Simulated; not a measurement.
The same group exchange along the group B, Al, In.

Computed with an electronic-structure code on PBE0-D4/def2-TZVP structures; ΔE is electronic, products minus reactants. CCSD(T)/CBS is the MP2 limit (def2-TZVPP, def2-QZVPP) plus CCSD(T) − MP2 in def2-TZVPP, frozen cores. Functionals use def2-TZVPP. Elements past krypton have def2 core potentials. For Br, In outer-core shells are correlated without core-valence functions, which leaves a few kJ/mol of doubt a bond. Scalar relativity is left out up to krypton. Each species was taken in one conformer, which may not be the lowest.

```tsv
reaction	revPBE-D4 (eV)	CCSD(T)/def2-SVP (eV)	r2SCAN-D4 (eV)	CCSD/CBS(def2) (eV)	CCSD(T)/CBS(def2) (eV)
`CB(N)Br` + `CCF` → `NB(F)Br` + `CCC`	-1.50	-1.72	-1.55	-1.59	-1.58
`[CH3][Al]([NH2])[Br]` + `CCF` → `[NH2][Al]([F])[Br]` + `CCC`	-2.03	-2.22	-2.09	-2.21	-2.20
`[CH3][In]([NH2])[Br]` + `CCF` → `[NH2][In]([F])[Br]` + `CCC`	-1.01	-1.10	-0.97	-0.99	-1.00
```

Largest T1 diagnostic: 0.013, for `[NH2][In]([F])[Br]`.

Wall-clock times of runs on species here: PBE0-D4/def2-TZVP vibrational analysis (8 runs), 30 s to 1.7 min each. They ran on 2 to 4 threads of various AMD EPYC, Arm Neoverse and Intel Xeon processors (where recorded). Some shared hosts; development build.
